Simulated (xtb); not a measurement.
xtb was given this input:
```
$ xtb mol.xyz --gfn 2 --chrg -1 --gbsa toluene --json

# file mol.xyz
5

C     -0.18310410     1.16138186     0.01505557
S     -0.04796709    -0.56372168    -0.01148952
H      1.29602576    -1.14309776     0.01927862
H      0.25755768     1.58118756     0.93632275
H      0.31251462     1.61316597    -0.86210237
```

Task: What partial charges in atom order does xtb 6.7.1 with GFN2-xTB with GBSA(toluene) give?

Result: C1 -0.14, S2 -0.59, H3 -0.01, H4 -0.13, H5 -0.13

Task: Predict the total energy from GFN2-xTB with GBSA(toluene).

Result: -7.1109 Eh

Task: What HOMO-LUMO gap does GFN2-xTB with GBSA(toluene) give?

Result: 3.88 eV
